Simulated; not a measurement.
Consider the substitution at a C–C bond: `BCC=N` + `OC(F)F` → `BCOC(F)F` + `C=N`.

Calculated with an electronic-structure code (gas phase, PBE0-D4/def2-TZVP geometries, no zero-point term in ΔE). CCSD(T)/CBS adds triple-zeta CCSD(T) − MP2 to the extrapolated MP2 energy (def2 sets, frozen cores). This one scheme is used for every species. Functionals use def2-TZVPP. Each species was taken in one conformer, which may not be the lowest.

```tsv
level	ΔE (eV)
LDA (SPW92)	0.91
PBE-D4	0.87
CAM-B3LYP-D4	0.80
B2PLYP	0.84
PBE-QIDH	0.91
PBE0	0.89
CCSD/def2-SVP	0.79
CCSD/CBS(def2)	0.84
```

(1) What does CCSD(T)/CBS give? (An estimate is asked.)

Largest T1 diagnostic among the species: 0.012.

## Answers

(1) Computed: +0.85 eV. The listed levels differ from it by 0.06, 0.02, -0.05, -0.01, 0.06, 0.04, -0.06, -0.01 eV.

Leaving LDA and LC-ωPBE aside and taking each functional with its dispersion term where it has one, the values, not all of them listed here, spread over 0.12 eV, from BLYP-D4 to PBE-QIDH. In def2-TZVPP, CCSD(T) changes the Hartree–Fock value by +0.04 eV (the triples alone add +0.00 eV) and MP2 changes it by +0.12 eV.

CCSD(T)/CBS has its own doubt, a few kJ/mol and more with outer-core shells, so smaller differences from it don't rank the levels.

Wall-clock times of runs on species here (5 to 11 atoms): BLYP-D4/def2-TZVPP single point (4 runs), 0.9 to 2.4 s each; PBE0-D4/def2-TZVP vibrational analysis (4 runs), 11 s to 2.1 min each. They ran on 2 to 4 threads of Arm Neoverse V1 or Arm Neoverse V2 (where recorded). Some hosts were shared, so the times are rough. The program was a development build.
